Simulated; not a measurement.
The numbers below are computed, except where a source is named.
Tm6+, configuration [Kr] 4d10 4f11 5s2 5p4.

Level of theory: Dirac Kohn-Sham, PBE, spin-unpolarised, spherical densities, point nucleus; open shells fill j = l - 1/2 first (a radial shooting solver on a logarithmic mesh with Libxc functionals).

Energy parts (hartree):
total: -13572.5647
kinetic: 15034.1245
electron-nucleus: -33438.8338
Hartree: 5115.8448
exchange-correlation: -283.7003

Orbitals (lengths in bohr, moments of r in powers of bohr; <r^-3> diverges for s and p1/2):
orbital,occ.,eigenvalue (hartree),<r^4>,<r^-3>,<r^2>,<1/r>
1s1/2,2,-2179.640,8.076e-07,-,0.0005483,79.12
2s1/2,2,-370.3260,0.0001243,-,0.008455,19.06
2p1/2,2,-353.0985,0.00007590,-,0.006089,19.03
2p3/2,4,-317.0756,0.0001047,12820,0.007305,16.42
3s1/2,2,-85.86581,0.004692,-,0.05570,6.981
3p1/2,2,-78.29312,0.004200,-,0.05148,6.895
3p3/2,4,-70.68720,0.005335,2813,0.05827,6.227
3d3/2,4,-57.78287,0.003727,480.2,0.04577,6.114
3d5/2,6,-56.12109,0.004012,417.9,0.04765,5.951
4s1/2,2,-19.61708,0.1131,-,0.2789,2.926
4p1/2,2,-16.56983,0.1261,-,0.2904,2.817
4p3/2,4,-14.84362,0.1602,639.2,0.3274,2.586
4d3/2,4,-9.82840,0.2161,94.14,0.3654,2.370
4d5/2,6,-9.51217,0.2332,80.50,0.3796,2.313
4f5/2,6,-3.39490,0.7926,13.37,0.5947,1.837
4f7/2,5,-3.34425,0.8340,12.84,0.6098,1.815
5s1/2,2,-4.93800,3.193,-,1.493,1.161
5p1/2,2,-4.02483,4.547,-,1.766,1.057
5p3/2,2,-3.74643,5.691,103.3,1.980,0.9852

The highest occupied level is 4f7/2 at -91.002 eV. For comparison, the ionisation energy in NIST's Atomic Spectra Database is 116 eV (theoretical). In exact Kohn-Sham theory the highest level is minus the ionisation energy, but local and semilocal functionals leave it too shallow, through self-interaction and a potential that decays too fast; potentials with the right tail come closer.

Beside tabulated values, note that spin-unpolarised runs miss the spin-polarisation part of the exchange energy of open shells.

The run behind this needed 0.09 s of wall time on one thread (processor not recorded).
